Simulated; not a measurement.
Harmonic frequencies (cm⁻¹) at PBE0-D4/def2-TZVP from the program: 26, 166, 226, 368, 425, 499, 542, 628, 729, 902, 1037, 1086, 1126, 1238, 1281, 1366, 1434, 1514, 1622, 1857, 3031, 3079, 3625, 3746.

Each molecule was computed in one conformer, which needn't be the lowest.

Question: Which molecule is it?
A. `FC1(F)NCN1`
B. `OC1=[CH][Ga]([F])[O]1`
C. `N/C(F)=N/CF`
D. `O[SiH2][SiH2]Br`

Answer: C.

Wall times of runs on species here: PBE0-D4/def2-TZVP vibrational analysis (4 runs), 78 s to 2.1 min each. They ran on 4 threads of Arm Neoverse V2 (where recorded). Some shared hosts; development build.
